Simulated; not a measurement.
Reactions of CH3BBrCl, SMILES `CB(Cl)Br`.

Computed with an electronic-structure code on PBE0-D4/def2-TZVP structures; ΔE is electronic, products minus reactants. CCSD(T)/CBS adds triple-zeta CCSD(T) − MP2 to the extrapolated MP2 energy (def2 sets, frozen cores). This one scheme is used for every species. Functionals use def2-TZVPP. Elements past krypton have def2 core potentials. For Br, In, Se, Sn outer-core shells are correlated without core-valence functions, which leaves a few kJ/mol of doubt a bond. Scalar relativity is left out up to krypton. Each species was taken in one conformer, which may not be the lowest.

```tsv
reaction	HF/CBS(def2) (kJ/mol)	ωB97M-V (kJ/mol)	r2SCAN-D4 (kJ/mol)	CCSD(T)/CBS(def2) (kJ/mol)
`CB(Cl)Br` + `C[O][InH2]` → `C[O][InH][CH3]` + `ClBBr`	33	32	33	24
`CB(Cl)Br` + `[NH2][AlH][SiH2]O` → `CB(Cl)[SiH2]O` + `[NH2][AlH][Br]`	-94	-79	-75	-76
`CB(Cl)Br` + silanol → `CB(Cl)O[SiH3]` + HBr	-77	-66	-63	-62
`CB(Cl)Br` + H₂Se → `CB(Cl)[SeH]` + HBr	14	9	7	6
`CB(Cl)Br` + ethanol → `CCOB(C)Cl` + HBr	-76	-73	-70	-69
`CB(Cl)Br` + NH₃ → `CB(N)Cl` + HBr	-61	-54	-50	-48
`CB(Cl)Br` + `[OH][Sn-]1[O]C(C(F)(F)F)=CC(C(F)(F)F)=[O+]1` → `C[B-]1(Cl)OC(C(F)(F)F)=CC(C(F)(F)F)=[O+]1` + `[OH][Sn][Br]`	-57	-61	-60	-54
`CB(Cl)Br` + `[InH3]` → `C[B](Cl)[InH2]` + HBr	100	95	95	87
`CB(Cl)Br` + `CCB(O)O` → `CCB(Cl)Br` + `CB(O)O`	11	10	10	9
`CB(Cl)Br` + `O[SiH]` → `CO[SiH]` + `ClBBr`	89	104	105	105
```

Largest T1 diagnostic: 0.017, for `C[O][InH2]`.

Wall-clock times of runs on species here (2 to 20 atoms): PBE0-D4/def2-TZVPP single point (26 runs), 0.3 to 18 s each on 2 to 11 threads, plus one NVIDIA H100 GPU for 3 of the runs; PBE0-D4/def2-TZVP vibrational analysis (22 runs), 3.5 s to 4.5 min each on 2 to 4 threads, plus one NVIDIA H100 GPU for one of the runs. They ran on various AMD EPYC, Arm Neoverse and Intel Xeon processors (where recorded). Some hosts and some GPUs were shared, and the program was a development build.
